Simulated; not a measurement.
`CC([SiH3])BF` + H₂O → `OBF` + `CC[SiH3]` at 500 K and 1 bar (formal hydrolysis of a B–C bond).

Isolated molecules relaxed with PBE0-D4/def2-TZVP; ΔE leaves out vibrations. CCSD(T)/CBS is the MP2 limit (def2-TZVPP, def2-QZVPP) plus CCSD(T) − MP2 in def2-TZVPP, frozen cores. This one scheme is used for every species. Each species was taken in one conformer, which may not be the lowest.

```
       species  CCSD(T)/CBS energy (Eh)  H − E (kJ/mol)  S (J/(mol·K))
`CC([SiH3])BF`               -494.64125           302.4          428.2
           H₂O                -76.37941            73.2          206.3
         `OBF`               -201.07426           102.6          282.2
    `CC[SiH3]`               -369.99568           274.2          352.5
```

H − E and S are ideal-gas, rigid-rotor, harmonic terms from PBE0-D4/def2-TZVP, for one conformer and one mirror image of each species. 1 Eh = 2625.50 kJ/mol, R = 8.31446 J/(mol·K).

By hand: ΔE, ΔH, ΔS and ΔG.

ΔE = (-201.07426) + (-369.99568) − (-494.64125) − (-76.37941) = -0.04928 Eh = -129.4 kJ/mol. Δ(H − E) = 102.6 + 274.2 − 302.4 − 73.2 = 1.2, so ΔH = -128.2 kJ/mol. ΔS = 282.2 + 352.5 − 428.2 − 206.3 = 0.2 J/(mol·K). ΔG = -128.2 − 500 × (0.2)/1000 = -128.3 kJ/mol.

By hand: the equilibrium constant, and the temperature at which ΔG would vanish if ΔH and ΔS stayed fixed.

log₁₀ K = −ΔG/(RT ln 10) = 13.4. ΔH and −TΔS have one sign here, so there is no such temperature. One of them is within its doubt of zero, so this could turn.

The number of gas molecules stays the same, so ΔS is small and ΔH decides. A doubt of 5 kJ/mol in ΔE shifts log₁₀ K by 0.5 here. Other conformers and mirror images would add mixing entropy, several J/(mol·K) or more a flexible species. These are equilibria of isolated gas molecules and say nothing of rates. Largest T1 diagnostic: 0.013 (customary marks: 0.02 for closed shells, 0.045 for open ones).

Wall-clock times of runs on species here (3 to 13 atoms): PBE0-D4/def2-TZVPP single point (4 runs), 0.2 to 3.2 s each on 2 to 4 threads; MP2/def2-QZVPP single point (2 runs), 26 to 27 s each on 2 to 4 threads; CCSD(T)/def2-QZVPP single point (2 runs), 1.4 to 80 s each on 2 threads; PBE0-D4/def2-TZVP vibrational analysis (4 runs), 0.8 s to 2.5 min each on 2 to 4 threads. The processor was Intel Xeon 6975P-C (where recorded). Some hosts were shared, and the program was a development build.
